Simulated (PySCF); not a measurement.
A species of formula C5H10O2Si has this rotational fingerprint, computed with PBE0/def2-SVPD in PySCF (dipole) on a GFN2-xTB geometry, gas phase:

- Rotational constants: A = 2566, B = 987.4, C = 810.2 MHz
- Dipole components: |μa| = 0.81 D, |μb| = 1.94 D, |μc| = 0.59 D
- Inertial defect: -85.02 u·Å²
- κ: -0.80

Question: Which structure is it? (One computed conformer of each.)
A. `[CH2:1]=[CH:2][O:3][C@@H:4]1[CH2:5][O:6][SiH2:7][CH2:8]1` with C1–C2–O3–C4 1°, C2–O3–C4–C5 -166°, O3–C4–C5–O6 -85°, C4–C5–O6–Si7 -14°, C5–O6–Si7–C8 -7°, O6–Si7–C8–C4 25°
B. `[CH2:1]=[CH:2][CH2:3][O:4][Si@H:5]([CH3:6])[CH:7]=[O:8]` with C1–C2–C3–O4 2°, C2–C3–O4–Si5 -175°, C3–O4–Si5–C6 71°, O4–Si5–C7–O8 16°
C. `[CH3:1][Si@@H:2]([CH:3]=[O:4])[O:5][CH:6]1[CH2:7][CH2:8]1` with C1–Si2–C3–O4 123°, C1–Si2–O5–C6 -177°, Si2–O5–C6–C7 56°

Answer: B. It is C=CCO[Si@H](C)C=O, an asymmetric top, point group C1. The candidates at the same level (rigid rotor, commonest isotopes):

```csv
SMILES,A (MHz),B (MHz),C (MHz),μa (D),μb (D),μc (D),Δ (u·Å²),point group,rotor
C=CCO[Si@H](C)C=O,2566,987.4,810.2,0.81,1.94,0.59,-85.02,C1,asymmetric top
C=CO[C@@H]1CO[SiH2]C1,3627,1149,1034,0.92,0.68,1.38,-90.52,C1,near-prolate asymmetric top
C[Si@@H](C=O)OC1CC1,2367,1335,971.4,0.86,1.45,0.90,-71.82,C1,asymmetric top
```

`C=CO[C@@H]1CO[SiH2]C1` has A 41 % too high; `C[Si@@H](C=O)OC1CC1` has B 35 % too high. No structure here is proved a minimum.

Time and hardware: 3 timed runs behind this (TDDFT PBE0/def2-SVPD; inputs of 18 atoms) took 1.8 to 2 min of wall time each, on one thread of Arm Neoverse N1. The hosts were shared with other jobs.
